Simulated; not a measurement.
Results of a calculation; reference values are marked as such.
Species: Mc0.5-. Configuration: [Rn] 5f14 6d10 7s2 7p(up 2.75, down 0.75) (fractional occupations, a model configuration). Code: a radial shooting solver on a logarithmic mesh with Libxc functionals. Model: scalar-relativistic Kohn-Sham, r2SCAN, spin-polarised, spherical densities, finite nucleus; meta-GGA in the generalised Kohn-Sham scheme; Fermi nuclear charge, rms radius 6.1 fm (estimated from 0.836 A^(1/3) + 0.57 fm).

Unscreened Slater integrals over Kohn-Sham orbitals (hartree). They are taken over the spin-up orbitals.

| integral | value |
|---|---|
| F0(7p,7p) | 0.26839 |
| F2(7p,7p) | 0.14183 |
| F0(7p,7s) | 0.31856 |
| G1(7p,7s) | 0.14583 |
| F0(7p,6d) | 0.33621 |
| F2(7p,6d) | 0.10563 |
| G1(7p,6d) | 0.044981 |
| G3(7p,6d) | 0.035674 |
| F0(7s,7s) | 0.43020 |
| F0(7s,6d) | 0.48958 |
| G2(7s,6d) | 0.16105 |
| F0(6d,6d) | 0.61120 |
| F2(6d,6d) | 0.32610 |
| F4(6d,6d) | 0.21985 |

Derived for the open shells (J is the average intra-shell exchange parameter used in DFT+U). 7p: J = F2/5 = 0.02837 hartree.

The calculation behind this took 0.34 s of wall time on one thread (processor not recorded).
